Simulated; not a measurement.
Reactions of ethylmethylamine, C3H9N.

Gas-phase electronic energies from the program, PBE0-D4/def2-TZVP geometries. CBS: MP2 limit from def2 TZ/QZ plus the TZ coupled-cluster correction, frozen cores. This one scheme is used for every species. DFT in def2-TZVPP. Elements past krypton have def2 core potentials. For Sc, Sn outer-core shells are correlated without core-valence functions, which leaves a few kJ/mol of doubt a bond. Scalar relativity is left out up to krypton. One conformer a species, not always the lowest.

```tsv
reaction	CCSD(T)/CBS(def2) (kJ/mol)
`CCNC` + `C[SiH](N)O` → `CO[SiH](C)N` + `CNC`	?
`CCNC` + `N[SiH3]` → `CCN[SiH3]` + CH₃NH₂	13
`CCNC` + CH₃NH₂ → `CNCNC` + CH₄	?
`CCNC` + `N=O` → `CN=O` + `CNC`	-8
`CCNC` + `N[CH2][SnH3]` → `CN[CH2][SnH3]` + `CCN`	-3
`CCNC` + `[OH][Sc]([OH])[OH]` → `C[O][Sc]([OH])[OH]` + `CCN`	24
`CCNC` + `CCC(C)C` → `CCC(C)C(C)C` + CH₃NH₂	-18
```

(1) Fill in the missing values. (Estimate.)

Largest T1 diagnostic: 0.016, for `[OH][Sc]([OH])[OH]`.

Answers

(1) Computed: `CCNC` + `C[SiH](N)O` → `CO[SiH](C)N` + `CNC`: +64.9 kJ/mol; `CCNC` + CH₃NH₂ → `CNCNC` + CH₄: +6.2 kJ/mol.

Wall times of runs on species here: PBE0-D4/def2-TZVP vibrational analysis (13 runs), 1.7 s to 5 min each. They ran on 2 to 4 threads of various AMD EPYC and Arm Neoverse processors (where recorded). Some shared hosts; development build.
